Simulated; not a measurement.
The same atomization along the group B, Al, In.

Program: an electronic-structure code. Geometries: PBE0-D4/def2-TZVP. ΔE: electronic, gas phase. CCSD(T)/CBS adds triple-zeta CCSD(T) − MP2 to the extrapolated MP2 energy (def2 sets, frozen cores). This one scheme is used for every species, atoms too. For atomizations the MP2-based limit and the directly extrapolated one differ by several kJ/mol either way, and by 10 to 25 for some Ge, Se and Sn compounds, so smaller differences from it don't rank the levels. Functionals use def2-TZVPP. Open shells (•) are unrestricted, without spin–orbit coupling. Spin–orbit coupling would lower the free atoms: a little for Al, B, C; strongly for In. Elements past krypton have def2 core potentials. For In outer-core shells are correlated without core-valence functions, so the limit isn't a true one: a few kJ/mol of doubt a bond, and 10 to 20 or more in all where bonds break to atoms. Each species was taken in one conformer, which may not be the lowest.

```
                                  reaction  CCSD(T)/CBS(def2) (kJ/mol)
        `BN(C)CC` → 3 C• + 10 H• + B• + N•                        5738
`CC[N](C)[AlH2]` → 3 C• + 10 H• + Al• + N•                           ?
`CC[N](C)[InH2]` → 3 C• + 10 H• + In• + N•                        5170
```

Fill in the missing values. (Estimate.)

Computed: `CC[N](C)[AlH2]` → 3 C• + 10 H• + Al• + N•: +5396.0 kJ/mol.

Largest T1 diagnostic: 0.018, for Al•.

Wall-clock times of runs on species here (15 atoms): PBE0-D4/def2-TZVPP single point (3 runs), 2.8 to 10 s each; PBE0-D4/def2-TZVP relaxation (3 runs), 18 to 60 s each; PBE0-D4/def2-TZVP vibrational analysis (3 runs), 3 to 17 min each; CCSD(T)/def2-TZVPP single point (3 runs), 6.5 to 14 min each. They ran on 4 to 8 threads of Arm Neoverse V2 or Intel Xeon at 2.5 GHz (where recorded). Some hosts were shared, so the times are rough. The program was a development build.
